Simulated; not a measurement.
The promethium ion Pm4+, configuration [Kr] 4d10 4f3.5 5s2 5p5.5 (fractional occupations, a model configuration).

Calculated with a radial shooting solver on a logarithmic mesh with Libxc functionals: scalar-relativistic Kohn-Sham, r2SCAN, spin-polarised, spherical densities, finite nucleus; open shells are filled with parallel spins first (spin-orbit coupling, left out, can overturn this in heavy ions); meta-GGA in the generalised Kohn-Sham scheme; Fermi nuclear charge, rms radius 4.962 fm.

Energy parts (hartree):
total: -10017.9907
kinetic: 10685.1006
electron-nucleus: -24257.1842
Hartree: 3781.7398
exchange-correlation: -227.6468

Orbitals (lengths in bohr, moments of r in powers of bohr; r(90%) holds 90 % of the orbital's charge):
orbital,occ.,eigenvalue (hartree),r(90%),<r^2>
1s up,1,-1658.766,0.0419,0.0007320
1s down,1,-1658.764,0.0419,0.0007320
2s up,1,-271.9581,0.153,0.01156
2s down,1,-271.9583,0.153,0.01156
2p up,3,-242.9348,0.142,0.009266
2p down,3,-242.9337,0.142,0.009266
3s up,1,-61.06062,0.382,0.07735
3s down,1,-61.00409,0.381,0.07725
3p up,3,-51.89785,0.387,0.07751
3p down,3,-51.84075,0.387,0.07739
3d up,5,-39.33639,0.369,0.06575
3d down,5,-39.29111,0.368,0.06561
4s up,1,-13.77387,0.849,0.3947
4s down,1,-13.62515,0.848,0.3946
4p up,3,-10.74133,0.908,0.4445
4p down,3,-10.59106,0.908,0.4443
4d up,5,-6.43899,1.02,0.5395
4d down,5,-6.28586,1.02,0.5402
4f up,3.5,-1.82360,1.47,0.9784
4f down,0,-1.67652,1.52,1.026
5s up,1,-3.17266,1.96,2.118
5s down,1,-3.07663,1.99,2.177
5p up,3,-2.37138,2.22,2.692
5p down,2.5,-2.29474,2.26,2.776
5d up,0,-1.32227,2.93,4.514
5d down,0,-1.26885,2.98,4.659
6s up,0,-1.06642,4.23,10.00
6s down,0,-1.02431,4.34,10.38

The highest occupied level is 4f up at -49.623 eV. The density falls to 0.001 e/bohr^3 at r = 3.18 bohr. Spin moment in Bohr magnetons: 4. The spin density at the nucleus is 2.96 e/bohr^3 (1s -0.35, 2s -0.02, 3s -7.84, 4s 0.70, 5s 10.47). The electron density at the nucleus is 5.136e+05 e/bohr^3 (large components only). Summed over all electrons, <r^2> = 32.95 bohr^2, which gives a Langevin (diamagnetic) susceptibility term of -26.1 x 10^-6 cm^3/mol.

Cost: the calculation behind this took 0.2 s of wall time on one thread (processor not recorded).
